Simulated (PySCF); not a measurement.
## Calculated properties of [In(CN)H3]- (`N#[C][InH3-]`)

Species: [In(CN)H3]-, CH3InN (charge -1).
Geometry (PBE0-D3(BJ)/def2-SVP, Å), atoms numbered from 1 in this order:
```xyz
6
CH3InN angstrom
In    -0.0106   -0.0051   -0.7047
C      0.0207    0.0149    1.5359
N      0.0422    0.0193    2.7016
H      1.6879   -0.0042   -1.2012
H     -0.8752    1.4640   -1.1802
H     -0.8650   -1.4891   -1.1513
```

**PBE0-D3(BJ)/def2-SVP geometry optimisation, gas phase, def2 core potentials past Kr (PySCF)**

* Point group: C3v
* Rotational constants A, B, C: 57.476, 2.651, 2.651 GHz

**B3LYP/pcSseg-1 (def2-TZVP on In) ground state and GIAO shieldings (PySCF)**

- HOMO energy: -2.93 eV
- LUMO energy: 4.17 eV
- HOMO–LUMO gap: 7.10 eV
- 13C chemical shifts (computed TMS as zero) by class: 137.1 (C2) ppm
- 1H chemical shifts (computed TMS as zero) by class: 3.82 (H4/H5/H6) ppm
- Isotropic shieldings of nuclei other than C and H, by class: -86 (N3) ppm

Monoisotopic mass of the ion (most abundant isotopes, electron mass counted): 143.9310 u.

The rotational constants are those of a prolate symmetric top. With B = h/(8π²I), that is 505.379 GHz u Å² over I, the principal moments of inertia are 8.8, 190.7 and 190.7 u Å² (most abundant isotopes).

Atoms past krypton carry effective core potentials; spin–orbit coupling is left out. Atoms bound to In lack the heavy atom's spin–orbit term in their shielding, so their NMR values are less reliable. No diffuse functions stand in pcSseg-1 (def2-TZVP on In), which bears on an anion's orbital energies.

For the NMR shielding job (B3LYP/pcSseg-1 (def2-TZVP on In)), hardware: one thread, x86-64 server, shared host. Cost: 8.0 s wall, 6.9 s CPU.
